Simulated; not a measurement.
C8H18MoO4⁺, that is MoO2(OtBu)2 with one electron fewer. Charge 1, multiplicity 2. Geometry PBE-D4/def2-SVP, that of the neutral singlet; atoms count from 1.

Cartesian coordinates in Å:
```
Mo -0.019 -0.770 0.280
O 1.165 -1.948 0.637
O -1.528 -1.477 0.656
O 0.046 -0.296 -1.523
C -0.299 -0.848 -2.819
C -1.821 -1.013 -2.878
C 0.197 0.172 -3.849
C 0.420 -2.194 -2.974
H -2.129 -1.436 -3.855
H -2.173 -1.694 -2.078
H -2.324 -0.034 -2.747
H -0.288 1.154 -3.684
H -0.038 -0.169 -4.876
H 1.294 0.305 -3.764
H 0.071 -2.918 -2.210
H 1.514 -2.066 -2.856
H 0.223 -2.627 -3.975
O 0.262 0.763 1.304
C 0.376 1.162 2.693
C 1.552 0.402 3.317
C 0.635 2.672 2.668
C -0.946 0.831 3.395
H 1.687 0.698 4.376
H 1.379 -0.693 3.281
H 2.491 0.620 2.770
H 1.569 2.895 2.117
H 0.732 3.065 3.700
H -0.201 3.199 2.168
H -1.150 -0.258 3.361
H -1.789 1.356 2.904
H -0.910 1.144 4.458
```

In the def2 sets Mo takes a core potential; there is no spin–orbit coupling.

Question: Estimate the Mulliken populations of the heavy atoms from the PBE0/def2-SVP orbitals of the program.

Answer: 
```tsv
atom	charge (e)	spin (α − β)	d electrons
Mo1	1.32	-0.22	3.79
O2	-0.29	0.23	–
O3	-0.30	0.18	–
O4	-0.45	0.26	–
C5	-0.19	0.03	–
C6	-0.03	0.06	–
C7	-0.01	0.00	–
C8	-0.03	0.05	–
O18	-0.46	0.24	–
C19	-0.19	0.02	–
C20	-0.03	0.04	–
C21	-0.01	0.00	–
C22	-0.02	0.06	–
```
Mulliken values and Mayer orders depend strongly on the basis.

Question: Where does the spin sit?

Answer: Summed by element: Mo -0.22, O 0.90, C 0.27, H 0.05, of 1 unpaired in all. Largest on single atoms: O4 0.26, O18 0.24, O2 0.23.

Question: And the Mayer bond orders between bonded heavy atoms (over 0.3)?

Answer: Mo1–O2 1.98 (1.71 Å); Mo1–O3 2.02 (1.71 Å); Mo1–O4 1.01 (1.87 Å); Mo1–O18 1.02 (1.87 Å); O4–C5 0.79 (1.45 Å); C5–C6 0.99 (1.53 Å); C5–C7 1.04 (1.53 Å); C5–C8 1.00 (1.53 Å); O18–C19 0.79 (1.45 Å); C19–C20 1.01 (1.53 Å); C19–C21 1.04 (1.53 Å); C19–C22 0.99 (1.53 Å).
